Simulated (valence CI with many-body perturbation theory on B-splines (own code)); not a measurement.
At LIII: calculated level list

Computed by configuration interaction combined with many-body perturbation theory (CI+MBPT): five valence electrons over a frozen Dirac-Fock core [Ar] 3d10, radial functions for each j: 9 s, 9 p, 8 d, 6 f, 3 g, 1 h, with the one-electron correlation potential Σ1 (screened to all orders), the two-electron term Σ2, the three-electron term Σ3, Breit, model QED; selected single and double excitations, second order for the rest (own B-spline code, finite nucleus).

The last digits are not significant, and no measured levels were compared; by estimate large intervals hold to a few tenths of a per cent, small ones and those within an open d or f shell to about a per cent. Among the levels kept, up to 340 cm⁻¹ of a level comes from second order outside the variational space, and about a tenth of that is noise between levels of different J, which matters for small intervals.

Levels 1 to 45 of 53, with energies above the lowest level, (4s^2 4p1/2^2 4p3/2) J=3/2. "Leading %" is the weight of the configuration and term that name the level; weights of strongly mixed levels are sums over their largest components and can fall short. In the jj column 3d3/2^4 stands for four electrons in 3d with j = 3/2. Lifetimes count E1, E2, E3, M1 and M2 decay at the calculated energies, and are blank where another channel may lead or the interval is too uncertain; long ones can be off by a factor of two.

| No. | Configuration | Term | J | E (eV) | Leading % | Second component | Lifetime | Leading jj |
| --- | --- | --- | --- | --- | --- | --- | --- | --- |
| 1 | 4s2.4p3 | 2P° | 3/2 | 0.00 | 48 | 27 % 4s2.4p3 2D° |  | 4s^2 4p1/2^2 4p3/2 (99 %) |
| 2 | 4s2.4p3 | 4S° | 3/2 | 193.49 | 55 | 44 % 4s2.4p3 2D° | 14.3 ns | 4s^2 4p1/2 4p3/2^2 (99 %) |
| 3 | 4s2.4p2.4d | 2D | 3/2 | 193.94 | 41 | 34 % 4s2.4p2.4d 4F | 31.9 ps | 4s^2 4p1/2^2 4d3/2 (99 %) |
| 4 | 4s2.4p3 | 2D° | 5/2 | 200.07 | 99 |  | 60.5 ns | 4s^2 4p1/2 4p3/2^2 (99 %) |
| 5 | 4s2.4p3 | 2P° | 1/2 | 208.50 | 99 |  | 22.9 ns | 4s^2 4p1/2 4p3/2^2 (99 %) |
| 6 | 4s2.4p2.4d | 2D | 5/2 | 244.41 | 33 | 20 % 4s2.4p2.4d 4D | 2.35 ps | 4s^2 4p1/2^2 4d5/2 (97 %) |
| 7 | 4s.4p4 | 4P | 5/2 | 321.86 | 68 | 28 % 4s.4p4 2D | 2.49 ps | 4s 4p1/2^2 4p3/2^2 (95 %) |
| 8 | 4s.4p4 | 2S | 1/2 | 340.24 | 60 | 26 % 4s.4p4 4P | 1.22 ps | 4s 4p1/2^2 4p3/2^2 (94 %) |
| 9 | 4s.4p4 | 2P | 3/2 | 342.22 | 43 | 33 % 4s.4p4 2D | 644 fs | 4s 4p1/2^2 4p3/2^2 (89 %) |
| 10 | 4s2.4p2.4d | 4F | 5/2 | 386.27 | 46 | 46 % 4s2.4p2.4d 2F | 49.6 ps | 4s^2 4p1/2 4p3/2 4d3/2 (98 %) |
| 11 | 4s2.4p2.4d | 4F | 3/2 | 387.13 | 39 | 27 % 4s2.4p2.4d 4D | 5.45 ps | 4s^2 4p1/2 4p3/2 4d3/2 (98 %) |
| 12 | 4s2.4p2.4d | 4D | 1/2 | 387.25 | 80 | 15 % 4s2.4p2.4d 2P | 47.1 ps | 4s^2 4p1/2 4p3/2 4d3/2 (99 %) |
| 13 | 4s2.4p2.4d | 2G | 7/2 | 393.08 | 52 | 26 % 4s2.4p2.4d 2F | 374 ps | 4s^2 4p1/2 4p3/2 4d3/2 (98 %) |
| 14 | 4s2.4p3 | 2P° | 3/2 | 403.20 | 51 | 28 % 4s2.4p3 2D° | 5.08 ns | 4s^2 4p3/2^3 (99 %) |
| 15 | 4s2.4p2.4d | 2D | 5/2 | 411.01 | 36 | 24 % 4s2.4p2.4d 2F | 264 fs | 4s^2 4p1/2 4p3/2 4d3/2 (94 %) |
| 16 | 4s2.4p2.4d | 2D | 3/2 | 413.18 | 35 | 26 % 4s2.4p2.4d 2P | 197 fs | 4s^2 4p1/2 4p3/2 4d3/2 (91 %) |
| 17 | 4s2.4p2.4d | 2P | 1/2 | 414.29 | 38 | 34 % 4s2.4p2.4d 4P | 241 fs | 4s^2 4p1/2 4p3/2 4d3/2 (95 %) |
| 18 | 4s2.4p2.4d | 4D | 7/2 | 428.25 | 48 | 36 % 4s2.4p2.4d 4F | 713 ps | 4s^2 4p1/2 4p3/2 4d5/2 (99 %) |
| 19 | 4s2.4p2.4d | 2P | 3/2 | 435.60 | 46 | 24 % 4s2.4p2.4d 4P | 3.36 ps | 4s^2 4p1/2 4p3/2 4d5/2 (96 %) |
| 20 | 4s2.4p2.4d | 2G | 9/2 | 435.75 | 63 | 37 % 4s2.4p2.4d 4F | 388 ns | 4s^2 4p1/2 4p3/2 4d5/2 (99 %) |
| 21 | 4s2.4p2.4d | 2F | 5/2 | 438.15 | 35 | 28 % 4s2.4p2.4d 2D | 3.31 ps | 4s^2 4p1/2 4p3/2 4d5/2 (96 %) |
| 22 | 4s2.4p2.4d | 2D | 5/2 | 451.54 | 38 | 36 % 4s2.4p2.4d 4P | 760 fs | 4s^2 4p1/2 4p3/2 4d5/2 (94 %) |
| 23 | 4s2.4p2.4d | 2F | 7/2 | 452.46 | 61 | 17 % 4s2.4p2.4d 4F | 1.10 ps | 4s^2 4p1/2 4p3/2 4d5/2 (96 %) |
| 24 | 4s2.4p2.4d | 2D | 3/2 | 455.62 | 61 | 21 % 4s2.4p2.4d 2P | 1.61 ps | 4s^2 4p1/2 4p3/2 4d5/2 (97 %) |
| 25 | 4s2.4p2.4d | 2P | 1/2 | 457.44 | 55 | 36 % 4s2.4p2.4d 2S | 1.25 ps | 4s^2 4p1/2 4p3/2 4d5/2 (96 %) |
| 26 | 4s2.4p2.4f | 2F° | 5/2 | 458.61 | 39 | 30 % 4s2.4p2.4f 4G° | 3.00 ps | 4s^2 4p1/2^2 4f5/2 (96 %) |
| 27 | 4s2.4p2.4f | 2F° | 7/2 | 473.66 | 34 | 17 % 4s2.4p2.4f 4F° | 4.03 ps | 4s^2 4p1/2^2 4f7/2 (96 %) |
| 28 | 4s.4p3.4d | 4D° | 5/2 | 512.55 | 29 | 21 % 4s.4p3.4d 4F° | 14.9 ps | 4s 4p1/2^2 4p3/2 4d3/2 (96 %) |
| 29 | 4s.4p3.4d | 4D° | 3/2 | 513.35 | 27 | 23 % 4s.4p3.4d 6D° | 7.90 ps | 4s 4p1/2^2 4p3/2 4d3/2 (97 %) |
| 30 | 4s.4p3.4d | 4P° | 1/2 | 513.60 | 46 | 29 % 4s.4p3.4d 6D° | 17.7 ps | 4s 4p1/2^2 4p3/2 4d3/2 (97 %) |
| 31 | 4s.4p3.4d | 4F° | 7/2 | 519.11 | 23 | 17 % 4s.4p3.4d 6D° | 13.4 ps | 4s 4p1/2^2 4p3/2 4d3/2 (91 %) |
| 32 | 4s.4p4 | 4P | 3/2 | 522.27 | 75 | 15 % 4s.4p4 2D | 796 fs | 4s 4p1/2 4p3/2^3 (93 %) |
| 33 | 4s.4p3.4d | 2D° | 3/2 | 529.85 | 30 | 14 % 4s.4p3.4d 4F° | 1.19 ps | 4s 4p1/2^2 4p3/2 4d3/2 (88 %) |
| 34 | 4s.4p4 | 2D | 5/2 | 532.70 | 67 | 26 % 4s.4p4 4P | 784 fs | 4s 4p1/2 4p3/2^3 (93 %) |
| 35 | 4s.4p3.4d | 4D° | 1/2 | 538.09 | 47 | 27 % 4s.4p3.4d 2P° | 701 fs | 4s 4p1/2^2 4p3/2 4d3/2 (94 %) |
| 36 | 4s.4p3.4d | 2F° | 5/2 | 538.52 | 33 | 22 % 4s.4p3.4d 4G° | 536 fs | 4s 4p1/2^2 4p3/2 4d3/2 (92 %) |
| 37 | 4s.4p4 | 2P | 1/2 | 545.61 | 58 | 33 % 4s.4p4 4P | 357 fs | 4s 4p1/2 4p3/2^3 (91 %) |
| 38 | 4s.4p4 | 2P | 3/2 | 546.91 | 45 | 42 % 4s.4p4 2D | 366 fs | 4s 4p1/2 4p3/2^3 (91 %) |
| 39 | 4s.4p3.4d | 4F° | 9/2 | 553.42 | 49 | 29 % 4s.4p3.4d 6D° | 26.8 ps | 4s 4p1/2^2 4p3/2 4d5/2 (98 %) |
| 40 | 4s.4p3.4d | 4D° | 5/2 | 564.66 | 30 | 20 % 4s.4p3.4d 4P° | 1.70 ps | 4s 4p1/2^2 4p3/2 4d5/2 (96 %) |
| 41 | 4s.4p3.4d | 2F° | 7/2 | 571.52 | 33 | 15 % 4s.4p3.4d 4D° | 1.65 ps | 4s 4p1/2^2 4p3/2 4d5/2 (90 %) |
| 42 | 4s.4p3.4d | 2D° | 3/2 | 571.86 | 34 | 18 % 4s.4p3.4d 4D° | 2.13 ps | 4s 4p1/2^2 4p3/2 4d5/2 (89 %) |
| 43 | 4s.4p3.4d | 4D° | 7/2 | 579.96 | 29 | 25 % 4s.4p3.4d 2F° | 693 fs | 4s 4p1/2^2 4p3/2 4d5/2 (92 %) |
| 44 | 4s.4p3.4d | 2P° | 1/2 | 585.23 | 48 | 34 % 4s.4p3.4d 4D° | 1.55 ps | 4s 4p1/2^2 4p3/2 4d5/2 (96 %) |
| 45 | 4s2.4p.4d2 | 4G° | 5/2 | 585.37 | 50 | 34 % 4s2.4p.4d2 2F° | 672 fs | 4s^2 4p1/2 4d3/2^2 (94 %) |

The ionisation energy to 4s2.4p2 3P_0 of the next ion comes out as 3044.6 eV (NIST: 3042 ± 4 eV (theoretical)). All 53 levels together are meant to be complete up to 611.99 eV.

The run behind this took 4 min of wall time on one thread of Arm Neoverse V1. The host was shared with other jobs.
